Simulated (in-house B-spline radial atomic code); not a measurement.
In²⁺. Computed with a B-spline radial atomic code. Model: all-electron spherical atom, spin shells full or empty, radial basis limit, no spin-orbit coupling: exact exchange with a local potential (Slater, KLI or optimised effective potential, whose far tail is KLI's), no correlation.

Empty minority-spin level lies below the highest occupied level: each spin potential is zero at infinity, spin occupations fixed.

Exchange potential has not reached -1/r at the last radius.

The run also made RPA and GW results, which its time includes.

The Slater potential averages the orbital exchange potentials with the orbital densities as weights, KLI adds orbital constants, and the optimised effective potential minimises the exact-exchange energy among local potentials. So their energies lie above Hartree-Fock in the order OEP, KLI, Slater. All fall off as −1/r, unlike LDA and GGA exchange.

Command:
```bash
python run_gw.py task.json out
```
Settings (nuclear radius in fm, other lengths in bohr, energies in hartree):
```
Z                      49
electrons              47
configuration          [Kr] 4d10 5s1
hamiltonian            x2c
method                 oep
lmax                   9
rms_radius             4.6156
spin_polarised         True
box_radius             17.55
intervals              102
ion_configuration      [Kr] 4d10
```

Cost of the run: 15 s on 1 thread of Intel(R) Xeon(R) 6975P-C (Granite Rapids) (shared host).

Given: hamiltonian one-electron scalar X2C; mean-field start exchange-only OEP.

Computed: energy above Hartree-Fock 17.397 millihartree.

| radius (bohr) | r times exchange potential up (hartree bohr) | r times exchange potential down (hartree bohr) |
| --- | --- | --- |
| 0.00102 | -0.045953 | -0.046153 |
| 0.00129 | -0.057998 | -0.058251 |
| 0.00162 | -0.072608 | -0.072926 |
| 0.00204 | -0.090999 | -0.0914 |
| 0.00257 | -0.11384 | -0.11434 |
| 0.00324 | -0.14205 | -0.14268 |
| 0.00409 | -0.17664 | -0.17745 |
| 0.00515 | -0.21773 | -0.21875 |
| 0.00649 | -0.2662 | -0.26748 |
| 0.00817 | -0.32123 | -0.32285 |
| 0.0103 | -0.3817 | -0.38376 |
| 0.013 | -0.44372 | -0.44633 |
| 0.0164 | -0.49979 | -0.50311 |
| 0.0206 | -0.53819 | -0.54242 |
| 0.026 | -0.54493 | -0.55038 |
| 0.0327 | -0.51213 | -0.51916 |
| 0.0412 | -0.4872 | -0.49617 |
| 0.052 | -0.57279 | -0.58388 |
| 0.0655 | -0.73938 | -0.75302 |
| 0.0825 | -0.88005 | -0.8971 |
| 0.104 | ? | ? |
| 0.131 | -0.89897 | -0.92611 |
| 0.165 | -0.8185 | -0.85275 |
| 0.208 | -1.0055 | -1.0484 |
| 0.262 | -1.2482 | -1.3026 |
| 0.33 | -1.3319 | -1.4009 |
| 0.416 | -1.1759 | -1.2632 |
| 0.525 | -0.79522 | -0.90115 |
| 0.661 | ? | ? |
| 0.833 | -1.3521 | -1.5255 |
| 1.05 | -1.4145 | -1.6254 |
| 1.32 | -1.2946 | -1.5547 |
| 1.67 | -1.0537 | -1.3832 |
| 2.1 | -0.9188 | -1.2237 |
| 2.65 | -0.95795 | -1.1168 |
| 3.34 | -1.0137 | -1.0592 |
| 4.2 | -1.0295 | -1.0349 |

What belongs in the row 0.104?

r times exchange potential up (hartree bohr): -0.94625; r times exchange potential down (hartree bohr): -0.96773.

What belongs in the row 0.661?

r times exchange potential up (hartree bohr): -1.0722; r times exchange potential down (hartree bohr): -1.2073.

| occupied | level (hartree) | Hartree-Fock level (hartree) |
| --- | --- | --- |
| 1s up | -1018.9 | -1032.6 |
| 1s down | -1019.1 | -1032.6 |
| 2s up | ? | ? |
| 2s down | -153.51 | -158.5 |
| 2p up | -137.71 | -142.15 |
| 2p down | ? | ? |
| 3s up | -29.825 | -32.047 |
| 3s down | -30.033 | -32.04 |
| 3p up | -24.694 | -26.543 |
| 3p down | -24.902 | -26.541 |
| 3d up | -16.713 | -17.992 |
| 3d down | -16.92 | -17.992 |
| 4s up | -5.1727 | -5.9632 |
| 4s down | -5.3764 | -5.9492 |
| 4p up | -3.6543 | -4.2335 |
| 4p down | -3.857 | -4.2302 |
| 4d up | -1.4617 | -1.6659 |
| 4d down | -1.6568 | -1.6581 |
| 5s up | -0.98537 | -0.98409 |

What belongs in the row 2s up?

level (hartree): -153.31; Hartree-Fock level (hartree): -158.5.

What belongs in the row 2p down?

level (hartree): -137.91; Hartree-Fock level (hartree): -142.15.

```tsv
empty	level (hartree)
5s down	-1.0992
5p down	-0.80169
5p up	?
6s down	-0.46884
5d down	-0.45988
6s up	-0.44844
5d up	-0.43754
6p down	-0.37998
```

What belongs in the row 5p up?

level (hartree): -0.72534.

The highest level, 5s up, differs from Hartree-Fock by -0.035 eV and the deepest, 1s down, by +367 eV: a local potential can match the highest level but can't give each shell its own exchange.
